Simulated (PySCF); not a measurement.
PySCF was given this input:
```python
from pyscf import gto, scf, mp

mol = gto.Mole()
mol.atom = '''
    O    -1.195029   -0.511793    0.028757
    S    -0.140285    0.464799    0.000719
    F     1.311644   -0.371382   -0.026840
'''
mol.basis = '6-31g*'
mol.charge = 0
mol.spin = 1
mol.verbose = 4
mol.build()

mf = scf.UHF(mol)
mf.kernel()

pt = mp.MP2(mf, frozen=7)
pt.kernel()
print('E(MP2) = %.10f' % pt.e_tot)
```

Task: What does this run give for the nuclear repulsion energy, SCF-reference Mulliken (on the basis functions themselves) charges in atom order?

Result: 
```json
{
  "nuclear_repulsion_energy": "107.7589 Eh",
  "SCF-reference Mulliken (on the basis functions themselves) charges in atom order": "O1 -0.51, S2 1.01, F3 -0.50"
}
```

These values belong to the state on which the SCF converged, which isn't shown to be the lowest.
